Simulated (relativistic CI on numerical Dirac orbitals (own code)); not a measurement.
## Forbidden transitions in Mt13+

Computed by Dirac-Coulomb-Breit CI, KLI orbitals optimised for each configuration, QED by a radiative potential, unscaled Slater integrals (own radial code, finite nucleus).

Configuration list (outside the closed core [Xe] 4f14): 5d10.5f10.6s2.6p6, 5d10.5f12.6s2.6p4, 5d10.5f11.6s2.6p5, 5d10.5f12.6p6, 5d10.5f11.6s.6p6, 5d10.5f12.6s.6p5, 5d10.5f10.6s.6p6.6d, 5d10.5f11.6s2.6p4.7s, 5d10.5f9.6s2.6p6.6d, 5d10.5f10.6s2.6p5.7s, 5d10.5f11.6s.6p5.7s, 5d9.5f11.6s2.6p6, 5d10.5f9.6s2.6p6.7p, 5d10.5f11.6p6.7s, 5d10.5f8.6s2.6p6.7s2. Levels of other configurations are missing.

| λ vac (Å) | Lower | Upper | Type | A (s⁻¹) | log gf |
| --- | --- | --- | --- | --- | --- |
| 1884.4 | 5d10.5f12.6s2.6p4 3F_4 [4] | 5d10.5f12.6s2.6p4 3G_4 [32] | M1 | 1.50e+02 | -6.14 |
| 1926.8 | 5d10.5f12.6s2.6p4 3F_4 [4] | 5d10.5f12.6s2.6p4 3G_5 [31] | M1 | 2.33e+01 | -6.85 |
| 1928.9 | 5d10.5f12.6s2.6p4 3F_4 [4] | 5d10.5f12.6s2.6p4 1F_3 [30] | M1 | 6.90e+02 | -5.57 |
| 1971.7 | 5d10.5f12.6s2.6p4 3H_6 [3] | 5d10.5f12.6s2.6p4 3H_6 [28] | M1 | 7.38e+02 | -5.25 |
| 1974.8 | 5d10.5f12.6s2.6p4 3H_6 [5] | 5d10.5f12.6s2.6p4 3G_5 [31] | M1 | 6.61e+02 | -5.37 |
| 2045.3 | 5d10.5f12.6s2.6p4 3H_6 [3] | 5d10.5f12.6s2.6p4 3H_5 [24] | M1 | 1.65e+03 | -4.94 |
| 2104.3 | 5d10.5f12.6s2.6p4 3G_5 [6] | 5d10.5f12.6s2.6p4 3G_4 [32] | M1 | 9.87e+02 | -5.23 |
| 2141.8 | 5d10.5f12.6s2.6p4 3F_4 [4] | 5d10.5f12.6s2.6p4 3G_4 [26] | M1 | 1.12e+02 | -6.16 |
| 2142.9 | 5d10.5f12.6s2.6p4 3D_3 [7] | 5d10.5f12.6s2.6p4 3F_2 [33] | M1 | 8.29e+02 | -5.54 |
| 2157.3 | 5d10.5f12.6s2.6p4 3G_5 [6] | 5d10.5f12.6s2.6p4 3G_5 [31] | M1 | 1.76e+02 | -5.87 |
| 2161.8 | 5d10.5f12.6s2.6p4 5I_8 [1] | 5d10.5f12.6s2.6p4 5I_7 [18] | M1 | 2.40e+03 | -4.60 |
| 2195.3 | 5d10.5f12.6s2.6p4 3H_6 [5] | 5d10.5f12.6s2.6p4 3H_6 [28] | M1 | 2.26e+02 | -5.67 |
| 2207.9 | 5d10.5f12.6s2.6p4 3F_4 [4] | 5d10.5f12.6s2.6p4 3F_3 [25] | M1 | 3.17e+02 | -5.79 |
| 2220.3 | 5d10.5f12.6s2.6p4 3D_3 [7] | 5d10.5f12.6s2.6p4 1F_3 [30] | M1 | 1.87e+02 | -6.01 |
| 2286.9 | 5d10.5f12.6s2.6p4 3H_6 [5] | 5d10.5f12.6s2.6p4 3H_5 [24] | M1 | 9.23e+01 | -6.10 |
| 2313.6 | 5d10.5f12.6s2.6p4 3F_4 [8] | 5d10.5f12.6s2.6p4 1F_3 [30] | M1 | 4.07e+02 | -5.64 |
| 2323.7 | 5d10.5f12.6s2.6p4 3I_7 [2] | 5d10.5f12.6s2.6p4 5H_6 [20] | M1 | 1.70e+03 | -4.75 |
| 2355.0 | 5d10.5f12.6s2.6p4 3H_6 [3] | 5d10.5f12.6s2.6p4 5H_6 [20] | M1 | 8.74e+01 | -6.02 |
| 2375.2 | 5d10.5f12.6s2.6p4 3G_5 [9] | 5d10.5f12.6s2.6p4 3G_4 [32] | M1 | 1.66e+02 | -5.90 |
| 2443.0 | 5d10.5f12.6s2.6p4 3G_5 [9] | 5d10.5f12.6s2.6p4 3G_5 [31] | M1 | 2.47e+02 | -5.61 |
| 2488.0 | 5d10.5f12.6s2.6p4 3F_4 [4] | 5d10.5f12.6s2.6p4 5G_4 [22] | M1 | 2.29e+02 | -5.72 |
| 2505.0 | 5d10.5f12.6s2.6p4 3D_3 [7] | 5d10.5f12.6s2.6p4 3F_2 [27] | M1 | 1.29e+02 | -6.22 |
| 2547.3 | 5d10.5f12.6s2.6p4 3F_4 [4] | 5d10.5f12.6s2.6p4 3G_3 [21] | M1 | 4.86e+02 | -5.48 |
| 2598.3 | 5d10.5f12.6s2.6p4 3D_3 [7] | 5d10.5f12.6s2.6p4 3F_3 [25] | M1 | 3.81e+02 | -5.57 |
| 2599.5 | 5d10.5f12.6s2.6p4 3H_6 [3] | 5d10.5f12.6s2.6p4 3H_5 [17] | M1 | 8.84e+01 | -6.01 |
| 2626.8 | 5d10.5f12.6s2.6p4 3F_4 [8] | 5d10.5f12.6s2.6p4 3G_4 [26] | M1 | 4.19e+01 | -6.41 |
| 2799.2 | 5d10.5f12.6s2.6p4 3G_5 [9] | 5d10.5f12.6s2.6p4 3G_4 [26] | M1 | 6.81e+02 | -5.14 |
| 2834.9 | 5d10.5f12.6s2.6p4 3I_7 [2] | 5d10.5f12.6s2.6p4 3H_6 [16] | M1 | 3.43e+01 | -6.27 |
| 2886.2 | 5d10.5f12.6s2.6p4 3G_5 [6] | 5d10.5f12.6s2.6p4 5G_4 [22] | M1 | 3.79e+02 | -5.37 |
| 2893.2 | 5d10.5f12.6s2.6p4 3F_4 [4] | 5d10.5f12.6s2.6p4 3H_5 [17] | M1 | 5.38e+01 | -6.13 |
| 2893.2 | 5d10.5f12.6s2.6p4 3F_2 [10] | 5d10.5f12.6s2.6p4 3P_1 [29] | M1 | 6.53e+02 | -5.61 |
| 2915.8 | 5d10.5f12.6s2.6p4 3F_2 [10] | 5d10.5f12.6s2.6p4 3F_2 [27] | M1 | 2.68e+02 | -5.77 |
| 2995.1 | 5d10.5f12.6s2.6p4 3D_3 [7] | 5d10.5f12.6s2.6p4 5G_4 [22] | M1 | 8.15e+01 | -6.01 |
| 3002.6 | 5d10.5f12.6s2.6p4 3H_6 [5] | 5d10.5f12.6s2.6p4 3H_5 [17] | M1 | 7.35e+02 | -4.96 |
| 3018.7 | 5d10.5f12.6s2.6p4 3F_4 [11] | 5d10.5f12.6s2.6p4 3G_4 [32] | M1 | 1.10e+02 | -5.87 |
| 3081.5 | 5d10.5f12.6s2.6p4 3D_3 [7] | 5d10.5f12.6s2.6p4 3G_3 [21] | M1 | 6.39e+01 | -6.20 |
| 3109.4 | 5d10.5f12.6s2.6p4 3F_2 [10] | 5d10.5f12.6s2.6p4 1D_2 [23] | M1 | 2.07e+02 | -5.82 |
| 3207.3 | 5d10.5f12.6s2.6p4 3D_2 [12] | 5d10.5f12.6s2.6p4 1F_3 [30] | M1 | 5.43e+01 | -6.23 |
| 3264.2 | 5d10.5f12.6s2.6p4 3F_4 [8] | 5d10.5f12.6s2.6p4 3G_3 [21] | M1 | 5.10e+02 | -5.24 |
| 3421.4 | 5d10.5f12.6s2.6p4 3G_5 [9] | 5d10.5f12.6s2.6p4 5G_4 [22] | M1 | 1.63e+02 | -5.59 |
| 3446.0 | 5d10.5f12.6s2.6p4 3G_5 [6] | 5d10.5f12.6s2.6p4 3H_5 [17] | M1 | 1.13e+02 | -5.66 |
| 3738.4 | 5d10.5f12.6s2.6p4 3F_4 [11] | 5d10.5f12.6s2.6p4 3G_4 [26] | M1 | 6.22e+01 | -5.93 |
| 3960.0 | 5d10.5f12.6s2.6p4 3G_5 [6] | 5d10.5f12.6s2.6p4 3H_6 [16] | M1 | 3.25e+01 | -6.00 |
| 3992.5 | 5d10.5f12.6s2.6p4 3F_4 [11] | 5d10.5f12.6s2.6p4 3H_5 [24] | M1 | 4.34e+01 | -5.94 |
| 4991.6 | 5d10.5f12.6s2.6p4 3D_3 [14] | 5d10.5f12.6s2.6p4 3G_4 [26] | M1 | 5.02e+01 | -5.77 |

Terms are leading LS components. Brackets give the number of a level in order of energy, since labels repeat. The list gives strong lines, with weight on those to low levels, among the lowest 400 of 9868 levels, so that lines to higher ones, which can be the strongest, are missing. Levels whose partners in the same complex of configurations lie outside the list can be far off, and so can their lines. Rates are taken at the computed energies, electric ones in the length gauge.

At this charge transitions that keep the count of f electrons are usually good to a few per cent. Terms inside the open d or f shell come out 10 to 20 % too wide with unscaled integrals. Levels and lines within the n = 5 or 6 shells can be off by up to 10 % or somewhat more, and those that change n by about 2 %, since core polarisation is missing. Levels that differ in their count of f electrons can be misplaced by several ten thousand cm⁻¹, since the correlation energy of f electrons is missing or only estimated; rates across such gaps can be off by orders of magnitude. The computed lowest level isn't the tabulated ground level, which NIST ASD gives as 5f10 5I8; for such ions that label comes from theory and may be the wrong one.

LS names give the leading component of a level, which can be under half, so a name can repeat, a term be missing and a line seem to break the LS rules.

The calculation behind this took 12 s of wall time on one thread (processor not recorded).
